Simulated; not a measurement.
A made-up structure of C2H5BO, singlet:

```
atom    x (Å)    y (Å)    z (Å)
  C1   1.0247   1.1427  -0.1913
  C2  -0.2235  -0.9692   0.3493
  B3  -0.1218   0.4627  -0.2348
  O4  -1.3652  -1.6995   0.3324
  H5   1.9125   0.7038   0.2557
  H6   1.1313   2.1474  -0.5901
  H7  -1.0299   0.9755  -0.7193
  H8   0.6206  -1.4329   0.7921
  H9  -2.1059  -1.2435  -0.0769
```

It is relaxed with PBE-D4/def2-SVP and then PBE0-D4/def2-TZVP. Atoms count as bonded within 1.22 times the sum of their covalent radii (H–H: 0.88 Å). The end point is not checked to be a true minimum.

(1) Does its bonding change? (A judgement: the text doesn't fix the answer.)

Results:

(1) By the calculation: No: no bond forms or breaks.

Where it ends: The first stage lowers the energy by 0.81 eV in 6 steps. It ends as C₂H₅BO ([CH2][BH][CH][OH]):
| atom | x (Å) | y (Å) | z (Å) |
| --- | --- | --- | --- |
| C1 | 1.0619 | 1.1296 | -0.1754 |
| C2 | -0.2516 | -0.8905 | 0.3082 |
| B3 | -0.2437 | 0.4914 | -0.2814 |
| O4 | -1.2742 | -1.7089 | 0.3617 |
| H5 | 1.9087 | 0.6250 | 0.2872 |
| H6 | 1.3048 | 2.1278 | -0.5323 |
| H7 | -1.2501 | 0.9417 | -0.7666 |
| H8 | 0.6240 | -1.3562 | 0.7622 |
| H9 | -2.0369 | -1.2729 | -0.0466 |

Labels in which every atom is bracketed show which atoms are joined, not bond orders.

For scale, one of the runs: PBE0-D4/def2-TZVP relaxation, 154 basis functions, launched by `dft run in.yaml --threads 2 --pin off --events-out ev --progress --plain --max-ram 4352MiB`. Hardware: 2 CPU threads of an Arm Neoverse V1, shared host. Wall time about 23 s.
